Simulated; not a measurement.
C₇H₂₁CuN₃PS⁺, that is Cu(P(NMe2)3)(SMe) with one electron fewer. Total charge 1; doublet. Geometry r2SCAN-D4/def2-SVP, that of the neutral singlet; atoms count from 1.

Cartesian coordinates in Å:
```
Cu 1.118 -1.328 1.202
P -0.212 -0.124 -0.011
N 0.552 0.261 -1.479
C 1.663 -0.558 -1.930
C -0.046 1.097 -2.502
N -1.721 -0.875 -0.212
C -1.829 -2.299 0.046
C -2.801 -0.307 -0.993
N -0.732 1.455 0.462
C 0.324 2.456 0.561
C -1.619 1.503 1.619
H 2.051 -1.157 -1.086
H 1.370 -1.253 -2.741
H 2.483 0.079 -2.308
H 0.723 1.746 -2.960
H -0.506 0.500 -3.314
H -0.815 1.744 -2.058
H -2.753 -2.521 0.610
H -0.969 -2.630 0.654
H -1.844 -2.898 -0.885
H -2.681 0.784 -1.061
H -3.772 -0.513 -0.508
H -2.843 -0.725 -2.019
H -0.131 3.460 0.610
H 0.951 2.323 1.467
H 0.980 2.413 -0.318
H -1.081 1.320 2.573
H -2.084 2.501 1.677
H -2.414 0.752 1.526
S 2.529 -2.570 2.231
C 3.813 -1.342 2.704
H 4.206 -0.794 1.834
H 4.650 -1.887 3.166
H 3.438 -0.613 3.441
```

Question: Estimate the Mulliken populations of the heavy atoms from the PBE0/def2-SVP orbitals of the program.

Answer: 
| atom | charge (e) | spin (α − β) | d electrons |
| --- | --- | --- | --- |
| Cu1 | 0.15 | 0.09 | 9.68 |
| P2 | 0.71 | -0.01 | – |
| N3 | -0.56 | 0.00 | – |
| C4 | 0.06 | 0.00 | – |
| C5 | 0.05 | 0.00 | – |
| N6 | -0.56 | 0.01 | – |
| C7 | 0.06 | 0.00 | – |
| C8 | 0.05 | 0.00 | – |
| N9 | -0.54 | 0.02 | – |
| C10 | 0.05 | 0.00 | – |
| C11 | 0.05 | 0.00 | – |
| S30 | 0.07 | 0.87 | – |
| C31 | -0.22 | -0.04 | – |
Mulliken values depend strongly on the basis.

Question: Where does the spin sit?

Answer: Summed by element: Cu 0.09, P -0.01, N 0.04, C -0.04, H 0.06, S 0.87, of 1 unpaired in all. Largest on single atoms: S30 0.87, Cu1 0.09, C31 -0.04.

Question: And the Mayer bond orders between heavy atoms (over 0.3)?

Answer: Cu1–P2 0.88 (2.17 Å); Cu1–S30 0.89 (2.14 Å); P2–N3 1.11 (1.70 Å); P2–N6 1.11 (1.70 Å); P2–N9 1.03 (1.73 Å); N3–C4 0.96 (1.45 Å); N3–C5 0.93 (1.45 Å); N6–C7 0.96 (1.45 Å); N6–C8 0.93 (1.45 Å); N9–C10 0.95 (1.46 Å); N9–C11 0.95 (1.46 Å); S30–C31 0.99 (1.84 Å).
